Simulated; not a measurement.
Cartesian coordinates (Å):
```xyz
8

Si     1.0785     0.5353    -0.3115
Si     0.7241    -1.6884     0.4145
C     -0.6440     0.3025     0.3485
C     -0.9343    -0.9935     0.0129
H      1.9617     1.5401     0.3436
H      1.0471     0.7884    -1.7723
H     -1.3110     0.9516     0.9183
H     -1.9311    -1.4289     0.0339
```
Charge 0, spin multiplicity 1.

Computed with frozen-core CCSD(T)/cc-pVTZ // PBE0-D4/def2-TZVP.

| Property | Result |
|---|---|
| HF energy | -655.88510 Ha |
| MP2 correlation energy | -0.53695 Ha |

### Question
Estimate the CCSD correlation energy, the (T) correction, the total energy and the T1 diagnostic.

### Answer

```
Quantity                         Value
-----------------------  -------------
CCSD correlation energy    -0.57610 Ha
(T) correction             -0.03135 Ha
CCSD(T) total energy     -656.49255 Ha
T1 diagnostic                    0.019
```
